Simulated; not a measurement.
Reaction (ligand exchange at the Al–C bond): `C=[C]([AlH2])SC` + `N[SiH2]F` → `F[SiH2][NH][AlH2]` + `C=CSC`

Isolated molecules relaxed with PBE0-D4/def2-TZVP; ΔE leaves out vibrations. CCSD(T)/CBS is the MP2 limit (def2-TZVPP, def2-QZVPP) plus CCSD(T) − MP2 in def2-TZVPP, frozen cores. Functionals use def2-TZVPP. HSE06 is defined as in plane-wave codes. One conformer a species, not always the lowest.

```json
{"level": "BLYP-D4", "ΔE (kcal/mol)": "-21.5"}
{"level": "B97M-V", "ΔE (kcal/mol)": "-22.1"}
{"level": "ωB97M-V", "ΔE (kcal/mol)": "-21.8"}
{"level": "PBE", "ΔE (kcal/mol)": "-20.8"}
{"level": "BLYP", "ΔE (kcal/mol)": "-22.9"}
{"level": "HSE06", "ΔE (kcal/mol)": "-21.2"}
{"level": "CCSD(T)/def2-TZVPP", "ΔE (kcal/mol)": "-22.4"}
{"level": "CCSD/CBS(def2)", "ΔE (kcal/mol)": "-22.6"}
```

Problem. What does CCSD(T)/CBS give? (Estimate.)

Solution. The program gave: -22.0 kcal/mol. The listed levels differ from it by 0.5, -0.1, 0.2, 1.2, -0.9, 0.8, -0.4, -0.6 kcal/mol.

Largest T1 diagnostic among the species: 0.012.

The D4 term adds +1.1 kcal/mol with B3LYP and +0.6 kcal/mol with PBE0; it sums over pairs of atoms, weighted by their polarisabilities, and B3LYP, whose exchange is more repulsive, gets the larger term. In def2-TZVPP, CCSD(T) changes the Hartree–Fock value by +2.4 kcal/mol (the triples alone add +0.6 kcal/mol) and MP2 changes it by +2.7 kcal/mol.

B3LYP here is the variant with VWN-RPA as its local correlation; programs differ in this.

CCSD(T)/CBS has its own doubt, a few kJ/mol and more with outer-core shells, so smaller differences from it don't rank the levels.

Wall-clock times of runs on species here (7 to 12 atoms): BLYP-D4/def2-TZVPP single point (4 runs), 1.6 to 2.6 s each; B97M-V/def2-TZVPP single point (4 runs), 5.5 to 12 s each; PBE0-D4/def2-TZVP relaxation (4 runs), 12 to 62 s each; PBE0-D4/def2-TZVP vibrational analysis (4 runs), 43 s to 3.4 min each. They ran on 2 to 4 threads of Arm Neoverse V1 or Arm Neoverse V2 (where recorded). Some hosts were shared, so the times are rough. The program was a development build.
